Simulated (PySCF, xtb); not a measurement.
Ga(OH)3(OH2) (GaH5O4), SMILES O.[OH][Ga]([OH])[OH] (of its parts, which are bonded in the computed structure), neutral, multiplicity 1.

GFN2-xTB (xtb) at its own geometry gives an orbital gap of 5.89 eV and a dipole moment of 2.46 D.

Coordinates come from a PBE0-D3(BJ)/def2-SVP optimisation. The structure was generated by enumeration; whether it is a known compound was not checked. The values are those of a single conformer.

Question: What does HF/def2-TZVP run with PySCF give? (An estimate is asked for; the answer gives what the named calculation found.)

Answer: gap 15.44 eV (levels -12.79 and 2.65 eV), dipole 1.69 D.
